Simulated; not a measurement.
Reactions of CH7N2OY (`C[O][Y]([NH2])[NH2]`).

Isolated molecules relaxed with PBE0-D4/def2-TZVP; ΔE leaves out vibrations. CCSD(T)/CBS adds triple-zeta CCSD(T) − MP2 to the extrapolated MP2 energy (def2 sets, frozen cores). This one scheme is used for every species. Triplets are unrestricted, without spin–orbit coupling. Elements past krypton have def2 core potentials. For Hf, Y outer-core shells are correlated without core-valence functions, which leaves a few kJ/mol of doubt a bond. One conformer a species, not always the lowest.

**Question.** Order these by ΔE at CCSD(T)/CBS, lowest first. (Best estimate.)
A. `C[O][Y]([NH2])[NH2]` + `C[SiH2]Cl` → `C[O][Y]([NH2])[Cl]` + `C[SiH2]N`
B. `C[O][Y]([NH2])[NH2]` → `[CH2]` (triplet) + `[NH2][Y]([NH2])[OH]`
C. `C[O][Y]([NH2])[NH2]` + HCl → `[NH2][Y]([NH2])[Cl]` + CH₃OH
D. `C[O][Y]([NH2])[NH2]` + `BSC(O)O` → `BSC(O)OC` + `[NH2][Y]([NH2])[OH]`
E. `C[O][Y]([NH2])[NH2]` + CH₃OH → `C[O][Y]([NH2])[O]C` + NH₃
F. `C[O][Y]([NH2])[NH2]` + `[CH3][Hf]([Cl])([Cl])[Cl]` → `[CH3][Y]([NH2])[NH2]` + `C[O][Hf]([Cl])([Cl])[Cl]`

**Answer.** A (-92.2 kJ/mol), E (-83.6 kJ/mol), C (-64.1 kJ/mol), D (-15.4 kJ/mol), F (+8.5 kJ/mol), B (+379.6 kJ/mol).

Largest T1 diagnostic: 0.014, for `C[O][Hf]([Cl])([Cl])[Cl]`.

Wall-clock times of runs on species here: PBE0-D4/def2-TZVP vibrational analysis (12 runs), 1.5 s to 9.1 min each. They ran on 2 to 4 threads of various AMD EPYC and Arm Neoverse processors (where recorded). Some shared hosts; development build.
